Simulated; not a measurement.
`C=C(F)BS` + `[SiH3][SiH3]` → `[SiH3][SiH2]BS` + `C=CF`  (formal exchange of groups at a B–C bond)

Calculated with an electronic-structure code (gas phase, PBE0-D4/def2-TZVP geometries, no zero-point term in ΔE). CCSD(T)/CBS is the MP2 limit (def2-TZVPP, def2-QZVPP) plus CCSD(T) − MP2 in def2-TZVPP, frozen cores. Functionals use def2-TZVPP. B3LYP here is the variant with VWN-RPA as its local correlation; programs differ in this. Each species was taken in one conformer, which may not be the lowest.

Problem. Is it downhill or uphill in electronic energy at CCSD(T)/CBS, and by how much? (An estimate is asked.)

Solution. The program gave: Uphill: ΔE = +27.2 kJ/mol.

Problem. What do these levels give: r2SCAN-D4, B3LYP-D4, ωB97M-V, B2PLYP, PBE, r2SCAN, PBE0, HF/def2-TZVPP, MP2/def2-TZVPP, HF/def2-QZVPP, MP2/def2-QZVPP, HF/CBS(def2)? (Best estimate.)

Solution. Computed: r2SCAN-D4 29.1, B3LYP-D4 31.4, ωB97M-V 31.8, B2PLYP 32.9, PBE 24.7, r2SCAN 29.6, PBE0 25.6, HF/def2-TZVPP 38.3, MP2/def2-TZVPP 31.4, HF/def2-QZVPP 38.5, MP2/def2-QZVPP 30.8, HF/CBS(def2) 38.5 kJ/mol.

Largest T1 diagnostic among the species: 0.016.

In def2-TZVPP, CCSD(T) changes the Hartree–Fock value by −10.0 kJ/mol (the triples alone add −0.8 kJ/mol) and MP2 changes it by −6.9 kJ/mol.

Wall times of runs on species here (6 to 11 atoms): PBE0-D4/def2-TZVPP single point (4 runs), 1.1 to 4.3 s each; CCSD(T)/def2-TZVPP single point (4 runs), 6.5 s to 2.7 min each. They ran on 2 to 4 threads of Arm Neoverse V1 (where recorded). Some hosts were shared, so the times are rough. The program was a development build.
